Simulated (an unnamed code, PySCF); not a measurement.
Pulling on the Si4–H5 bond in BeH4OSi (SMILES [BeH][O][SiH3]) (multiplicity 1 held, fragments rigid). Energies count from the point at 1.481 Å.
Geometry at that point (charge 0, multiplicity 1):
```xyz
7

Be    -1.573    -0.931     1.032
H     -2.566    -1.518     1.683
O     -0.522    -0.309     0.342
Si     0.700     0.414    -0.459
H      0.790    -0.130    -1.834
H      1.979     0.166     0.246
H      0.460     1.874    -0.530
```

Restricted levels (R-, RO-) in cc, def2 and unpolarised 6-31G sets keep to the state of the molecule at rest. U- levels take the lowest unrestricted solution at each point, which mixes spins at long bonds. Active spaces are followed from a long bond inwards. Levels need not reach the same state.

Frozen-core correlation. Rows in 6-31G* carry no dispersion term and start afresh at each structure (6-31G* with six Cartesian d functions). MP2/6-31G* freezes PySCF's default core, which is smaller on s-block atoms.

Programs: unnamed code (Gaussian orbitals); PySCF for 6-31G* rows. Each number belongs to the level named beside it.

| level | energy at R = 4.740 Å (kcal/mol) |
|---|---|
| U-HF/6-31G* | 78.61 |
| R-PBE/cc-pV(T+d)Z | 117.49 |
| R-B3LYP/cc-pV(T+d)Z | 129.28 |
| U-wB97X-V/cc-pV(T+d)Z | 97.85 |
| R-MP2/6-31G* | ? |
| R-CCSD/cc-pV(T+d)Z | 107.82 |
| R-CCSD(T)/cc-pV(T+d)Z | 83.19 |
| U-CCSD(T)/cc-pV(T+d)Z | 96.93 |
| FIC-MRCISD+Q on CASSCF(2,2)/cc-pV(T+d)Z | 96.95 |

At this distance R-CCSD ends too high and R-CCSD(T) falls too low (compare the multireference row): both are failures of coupled cluster on a closed-shell reference for a broken bond, not the bond's true energy.

Q: Some entries are withheld; supply them.

A: 
- R-MP2/6-31G*, energy at R = 4.740 Å (kcal/mol): 121.78

Doubts at one or more of the structures used: a spin-contaminated determinant (U-HF/6-31G*, U-wB97X-V/cc-pV(T+d)Z, U-CCSD(T)/cc-pV(T+d)Z); a restricted determinant that unrestricted orbitals would lower (R-PBE/cc-pV(T+d)Z, R-B3LYP/cc-pV(T+d)Z, R-MP2/6-31G*, R-CCSD/cc-pV(T+d)Z, R-CCSD(T)/cc-pV(T+d)Z); other coupled-cluster roots lie near (R-CCSD/cc-pV(T+d)Z, R-CCSD(T)/cc-pV(T+d)Z); T1 above 0.05 (R-CCSD/cc-pV(T+d)Z, R-CCSD(T)/cc-pV(T+d)Z).

The unnamed code is a first-principles code.
